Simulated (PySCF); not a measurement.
These 8 structures share the formula C5H11As. Method used: PySCF 2.14.0, PBE0-D3(BJ)/def2-SVP geometry optimisation, gas phase. Energies are electronic, without zero-point or thermal terms, for one conformer each. No frequencies were run at this level. Point groups hold within 0.08 Å.

Question: Order them by energy at this level, lowest first, and give relative energies in kJ/mol.
A. `[CH2:1]=[C:2]([CH3:3])[CH2:4][AsH:5][CH3:6]` with C1–C2–C4–As5 104°, C2–C4–As5–C6 -76°
B. `[CH2:1]=[CH:2][CH2:3][C@H:4]([CH3:5])[AsH2:6]` with C1–C2–C3–C4 115°, C2–C3–C4–C5 -174°, C3–C4–As6–H 74° and 167°
C. `[CH2:1]=[CH:2][CH2:3][CH2:4][AsH:5][CH3:6]` with C1–C2–C3–C4 115°, C2–C3–C4–As5 62°, C3–C4–As5–C6 167°
D. `[AsH2:1][CH2:2][CH:3]1[CH2:4][CH2:5][CH2:6]1` with H–As1–C2–C3 168° and 76°, As1–C2–C3–C4 170°
E. `[CH2:1]=[CH:2][CH2:3][As:4]([CH3:5])[CH3:6]` with C1–C2–C3–As4 -102°, C2–C3–As4–C5 -164°
F. `[CH2:1]=[CH:2][C:3]([CH3:4])([CH3:5])[AsH2:6]` with C1–C2–C3–C4 -131°, C2–C3–As6–H 46° and -47°
G. `[CH2:1]1[CH2:2][CH2:3][AsH:4][CH2:5][CH2:6]1` with C6–C1–C2–C3 -37°, C1–C2–C3–As4 68°, C2–C3–As4–C5 -28°, C3–As4–C5–C6 -35°
H. `[CH3:1][As:2]1[CH2:3][CH2:4][CH2:5][CH2:6]1` with C1–As2–C3–C4 -81°, As2–C3–C4–C5 -41°, C3–C4–C5–C6 51°, C4–C5–C6–As2 -36°

Answer: H (0.0), G (19.2), A (91.5), E (98.0), F (113.2), D (115.3), C (118.3), B (122.8).

As drawn, the highest has a C=C bond outside aromatic rings, which the lowest lacks. Neighbours about 10 kJ/mol apart or less (C=C(C)C[AsH]C and C=CC[As](C)C; C=CC(C)(C)[AsH2] and [AsH2]CC1CCC1; [AsH2]CC1CCC1 and C=CCC[AsH]C; C=CCC[AsH]C and C=CC[C@H](C)[AsH2]) can change places with a better method, another conformer or zero-point energy.

| SMILES | E (Eh) | E rel (kJ/mol) | dipole (D) | point group | A, B, C (MHz) |
| --- | --- | --- | --- | --- | --- |
| C[As]1CCCC1 | -2432.12101 | 0.0 | 1.19 | C1 | 3688, 1967, 1790 |
| C1CC[AsH]CC1 | -2432.11371 | 19.2 | 1.29 | – | 3837, 1907, 1424 |
| C=C(C)C[AsH]C | -2432.08614 | 91.5 | 0.56 | C1 | 3771, 1426, 1200 |
| C=CC[As](C)C | -2432.08367 | 98.0 | 1.17 | C1 | 4321, 1382, 1250 |
| C=CC(C)(C)[AsH2] | -2432.07791 | 113.2 | 0.68 | C1 | 3169, 1523, 1360 |
| [AsH2]CC1CCC1 | -2432.07711 | 115.3 | 1.08 | C1 | 6947, 967.8, 899.4 |
| C=CCC[AsH]C | -2432.07595 | 118.3 | 1.23 | C1 | 6274, 1001, 939.9 |
| C=CC[C@H](C)[AsH2] | -2432.07425 | 122.8 | 1.10 | C1 | 3197, 1320, 990.6 |

Question: How do the relative energies change in single points at PBE0/pcSseg-1 (no added dispersion term) on the same geometries?

Answer: 
```csv
SMILES,PBE0-D3(BJ)/def2-SVP (kJ/mol),PBE0/pcSseg-1 (kJ/mol),shift
C[As]1CCCC1,0.0,0.0,0.0
C1CC[AsH]CC1,19.2,23.8,+4.6
C=C(C)C[AsH]C,91.5,83.6,-7.9
C=CC[As](C)C,98.0,85.8,-12.2
C=CC(C)(C)[AsH2],113.2,107.8,-5.4
[AsH2]CC1CCC1,115.3,116.9,+1.6
C=CCC[AsH]C,118.3,107.5,-10.8
C=CC[C@H](C)[AsH2],122.8,116.3,-6.5
```

Each column counts from its own lowest isomer. The lowest isomer stays, but the order above it changes; the largest shift is 12.2 kJ/mol.

Question: As an exercise, what shares would exp(−E/RT) give at 1000 K from these electronic energies alone (no entropy, no degeneracies)?

Answer: RT = 8.314 kJ/mol: C[As]1CCCC1 90.9 %, C1CC[AsH]CC1 9.1 %, C=C(C)C[AsH]C under 0.1 %, C=CC[As](C)C under 0.1 %, C=CC(C)(C)[AsH2] under 0.1 %, [AsH2]CC1CCC1 under 0.1 %, C=CCC[AsH]C under 0.1 %, C=CC[C@H](C)[AsH2] under 0.1 %.

Wall time of the runs with 17 atoms in the input: PBE0/pcSseg-1 NMR shielding (8 runs), 24 to 56 s each; PBE0-D3(BJ)/def2-SVP geometry optimisation (8 runs), 44 s to 1.9 min each. They ran on one thread (processor not recorded). This isn't a like-for-like benchmark.
